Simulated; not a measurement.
Tm65+, 4 electrons, occupied as [He] 2s2 (the NIST ground configuration).

All-electron calculation, Dirac Kohn-Sham, AM05, spin-unpolarised, spherical densities, finite nucleus; Fermi nuclear charge, rms radius 5.2256 fm. Program: a radial shooting solver on a logarithmic mesh with Libxc functionals.

Energy parts (eV):
| part | energy |
|---|---|
| total | -170906.37 |
| kinetic | 198663.70 |
| electron-nucleus | -372964.67 |
| Hartree | 4955.86 |
| exchange-correlation | -1561.26 |

Orbitals (lengths in bohr, moments of r in powers of bohr; <r^-3> diverges for s and p1/2; r(max) is where P^2 peaks):
orbital  occ.  eigenvalue (eV)      <r>   r(max)  <r^-3>
1s1/2       2        -66801.04  0.01994  0.01260       -
2s1/2       2        -16413.34  0.08048  0.07002       -

The highest occupied level is 2s1/2 at -16413.3 eV. The density falls to 0.001 e/bohr^3 at r = 0.30 bohr. The electron density at the nucleus is 9.248e+05 e/bohr^3.

Run time: the calculation behind this took 0.02 s on one thread (processor not recorded).
